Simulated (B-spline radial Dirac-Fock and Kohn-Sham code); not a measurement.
# Energy-loss ionisation edge N7 of Rf

System: atomic rutherfordium in the configuration [Rn] 5f14 6d2 7s2 (predicted ground configuration). These are calculated numbers from a B-spline atomic structure program; the model is the first Born approximation with generalised oscillator strengths from a Dirac-Hartree-Slater potential (longitudinal and transverse terms; continuum final states only, so no white lines or fine structure). The edge is taken at 700.3 eV (orbital energy of the model).

Edge shape dσ/dE in barn per eV:

```tsv
E − edge (eV)	120 kV, 5 mrad	300 kV, 50 mrad	300 kV, 100 mrad
1	0.653	1.67	1.76
3	0.614	1.66	1.75
6	0.589	1.80	1.91
10	0.582	2.17	2.30
15	0.584	2.64	2.80
20	0.588	2.95	3.13
30	0.631	3.32	3.51
40	0.808	3.87	4.07
50	1.23	5.00	5.21
65	2.67	8.70	8.92
80	5.30	15.6	15.9
100	9.93	28.4	28.7
125	14.5	42.1	42.4
150	15.8	47.3	47.7
200	14.0	45.1	45.5
250	11.4	39.4	39.8
300	9.16	34.2	34.5
```

For the first setting the maximum lies 150 eV above the edge, a delayed edge: the centrifugal barrier keeps slow electrons of high angular momentum away from the core. The intensity 300 eV above the edge is 58 % of the maximum.
